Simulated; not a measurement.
Results of a calculation; reference values are marked as such.
Species: the samarium ion Sm48+. Configuration: [He] 2s2 2p5 3s2 3p2 4f1 (not the ground configuration). Code: a radial shooting solver on a logarithmic mesh with Libxc functionals. Model: scalar-relativistic Kohn-Sham, PBE, spin-polarised, spherical densities, finite nucleus; open shells are filled with parallel spins first (spin-orbit coupling, left out, can overturn this in heavy ions); Fermi nuclear charge, rms radius 5.0819 fm.

Radial electron density D(r) = 4 pi r^2 rho(r):

r (bohr),D(r) (e/bohr),spin D(r)
0.001611,7.898,0.0000513
0.001816,9.535,0.000329
0.002031,11.33,0.000765
0.002272,13.43,0.00146
0.002562,16.04,0.00265
0.002865,18.86,0.00439
0.00323,22.32,0.00725
0.003613,25.98,0.0113
0.004042,30.07,0.0174
0.004557,34.92,0.0272
0.005097,39.86,0.0408
0.005701,45.13,0.0607
0.006428,51.06,0.0921
0.00719,56.70,0.135
0.008106,62.66,0.201
0.009067,67.92,0.290
0.01014,72.62,0.414
0.01143,76.75,0.602
0.01279,79.46,0.845
0.01442,80.91,1.20
0.01613,80.76,1.65
0.01804,79.19,2.24
0.02034,76.15,3.07
0.02275,72.50,4.03
0.02545,68.67,5.22
0.02869,65.24,6.72
0.03209,63.47,8.31
0.03618,63.81,10.1
0.04047,66.49,11.8
0.04527,71.17,13.3
0.05104,77.40,14.5
0.05709,82.84,15.0
0.06386,86.17,14.7
0.072,85.69,13.6
0.08053,80.58,11.8
0.0908,70.44,9.53
0.1016,58.24,7.64
0.1136,45.77,6.49
0.1281,34.86,6.51
0.1433,28.62,7.74
0.1615,26.23,9.93
0.1807,26.51,12.0
0.2021,27.02,13.4
0.2278,25.83,13.5
0.2548,22.46,12.2
0.285,17.59,10.1
0.3214,12.09,7.57
0.3595,7.797,5.41
0.4053,4.537,3.55
0.4533,2.601,2.25
0.5071,1.409,1.31
0.5717,0.6624,0.642
0.6395,0.2853,0.282
0.7153,0.1031,0.103
0.8064,0.02737,0.0273
0.902,0.006156,0.00615
1.017,0.0009132,0.000913
1.138,0.0001112,0.000111

D(r) has 3 maxima, at r = 0.0151, 0.0670, 0.202 bohr, and minima at 0.0337, 0.167 bohr, inside which lie 2.09, 9.54 electrons.

Cost: the calculation behind this needed 0.12 s on one thread (processor not recorded).
